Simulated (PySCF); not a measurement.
# The third ionisation energy along group 16

Calculated with PySCF 2.14 from differences of total energies of unrestricted determinants, without spin-orbit coupling. Values in eV. The last column holds reference values (NIST; (s) semi-empirical, (t) theoretical, else measured). Unmarked ones compare directly (S terms, centres of terms, or small fine structure); those marked * lie between the lowest fine-structure levels and include a spin-orbit shift.

```tsv
element	configurations	PBE	PBE0	r2SCAN	SCS-MP2 (valence)	MP2 (valence and next inner shell)	CCSD (valence)	reference
O (x2c-TZVPPall, spin-free X2C)	[He] 2s2 2p2 → [He] 2s2 2p1	55.264	55.298	55.596	54.827	54.982	54.750	54.936 (s) *
S (x2c-TZVPPall, spin-free X2C)	[Ne] 3s2 3p2 → [Ne] 3s2 3p1	34.826	34.864	35.006	34.517	34.634	n/a	34.86 ± 0.04 (s) *
Se (x2c-TZVPPall, spin-free X2C)	[Ar] 3d10 4s2 4p2 → [Ar] 3d10 4s2 4p1	31.569	31.629	31.825	31.307	31.477	31.417	31.697 ± 0.019 *
Te (x2c-TZVPPall, spin-free X2C)	[Kr] 4d10 5s2 5p2 → [Kr] 4d10 5s2 5p1	27.474	27.538	27.636	27.163	27.449	27.256	27.84 ± 0.04 *
Po (x2c-TZVPPall, spin-free X2C)	[Xe] 4f14 5d10 6s2 6p2 → [Xe] 4f14 5d10 6s2 6p1	26.179	26.246	26.324	25.863	26.145	25.956	27.3 ± 0.7 (s) *
```

For Po a determinant mixes LS terms or the coupling is close to jj, so these rows are model values.

"Valence" correlates the outer s and p shells and, in groups 3 to 12 and the f block, the outer d or f shell, open or full, or the next shell where the ion has no valence electron left; the wider scheme adds the next inner shell.
